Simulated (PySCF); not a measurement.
B(H)2(F)(OH2) (BFH₄O), SMILES FB.O (of its parts, which are bonded in the computed structure), neutral, multiplicity 1. The structure is a stationary point at r2SCAN-D4/def2-TZVP.

TDDFT-LC-ωPBE/def2-SVPD run with PySCF puts the lowest singlet excitations at 7.50, 8.62, 9.07, 9.44, 9.49, 10.11 eV.

**Question.** What are the lowest excitation roots from ADC(2)/aug-cc-pVDZ in PySCF? (Estimate from the structure and the level; the computed values follow.)

**Answer.** 7.10, 8.20, 8.28, 8.40, 8.60, 9.34 eV. S1 differs by -0.40 eV (second minus first; roots are paired by order, and the bases may differ).
